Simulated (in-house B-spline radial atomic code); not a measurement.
Inner levels of lawrencium as electrons are removed. A shift is the extra binding of the orbital against the neutral atom ([Rn] 5f14 7s2 7p1). Computed with a B-spline radial code for spherical atoms: non-relativistic Hartree-Fock, average of the configuration, point nuclei.

This level leaves out relativity, spin-orbit splitting included, which matters for heavy ions.

| ion | configuration | shift of 1s (eV) | radius of 1s (bohr) | Σ<r²> (bohr²) | change of density at nucleus (bohr⁻³) |
| --- | --- | --- | --- | --- | --- |
| Lr86+ | [Ne] 3s2 3p5 | 8077.04 | 0.014666 | 0.17441 | -1900.46 |
| Lr87+ | [Ne] 3s2 3p4 | 8343.19 | 0.014664 | 0.15335 | -1582.47 |
| Lr88+ | [Ne] 3s2 3p3 | 8611.08 | 0.014663 | 0.13256 | -1261.65 |
| Lr89+ | [Ne] 3s2 3p2 | ? | ? | ? | ? |
| Lr90+ | [Ne] 3s2 3p1 | 9152.08 | 0.01466 | 0.091757 | -611.48 |
| Lr91+ | [Ne] 3s2 | 9425.18 | 0.014659 | 0.071738 | -282.14 |
| Lr92+ | [Ne] 3s1 | ? | ? | ? | ? |
| Lr93+ | [He] 2s2 2p6 | 9929.37 | 0.014658 | 0.027577 | -22266.4 |
| Lr94+ | [He] 2s2 2p5 | 10549.9 | 0.014652 | 0.024302 | -21415.8 |
| Lr95+ | [He] 2s2 2p4 | ? | ? | ? | ? |
| Lr96+ | [He] 2s2 2p3 | 11803.1 | 0.014639 | 0.017915 | -19692.2 |
| Lr97+ | [He] 2s2 2p2 | 12435.8 | 0.014633 | 0.014801 | -18819.3 |
| Lr98+ | [He] 2s2 2p1 | 13072.6 | 0.014627 | 0.011739 | -17939 |
| Lr99+ | [He] 2s2 | 13713.5 | 0.01462 | 0.0087269 | -17051.2 |
| Lr100+ | [He] 2s1 | 14261.7 | 0.014619 | 0.004626 | -58490.2 |
| Lr101+ | 1s2 | 14812.6 | 0.014616 | 0.00056996 | -100435 |
| Lr102+ | 1s1 | 16559.8 | 0.014563 | 0.00028278 | -443762 |

(1) Fill in the row of Lr89+.

(2) Fill in the row of Lr92+.

(3) Fill in the row of Lr95+.

## Answers

(1) shift of 1s (eV): 8880.71; radius of 1s (bohr): 0.014662; Σ<r²> (bohr²): 0.11203; change of density at nucleus (bohr⁻³): -938.

(2) shift of 1s (eV): 9676.59; radius of 1s (bohr): 0.014659; Σ<r²> (bohr²): 0.049541; change of density at nucleus (bohr⁻³): -11203.3.

(3) shift of 1s (eV): 11174.4; radius of 1s (bohr): 0.014646; Σ<r²> (bohr²): 0.021082; change of density at nucleus (bohr⁻³): -20557.7.

Timing: 18 timed runs behind this needed 0.01 to 0.22 s of wall time each (median 0.03 s), on one thread (processor not recorded).
